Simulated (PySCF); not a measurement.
BeO, SMILES [Be]=[O]. Heavy atoms are numbered as in [Be:1]=[O:2].

Geometry optimised at B3LYP-D3(BJ)/def2-TZVPD.

All values below come from r2SCAN/def2-TZVPD (PySCF).

Mulliken values depend strongly on the basis, most of all with diffuse functions as here. ESP charges are fitted to the potential on shells at 1.4 to 2.0 van der Waals radii. Atomic charges (e), one atom of each kind:

```tsv
atom	ESP fit	meta-Löwdin	IAO	Mulliken
Be1	0.99	1.41	1.72	-0.09
O2	-0.99	-1.41	-1.72	0.09
```
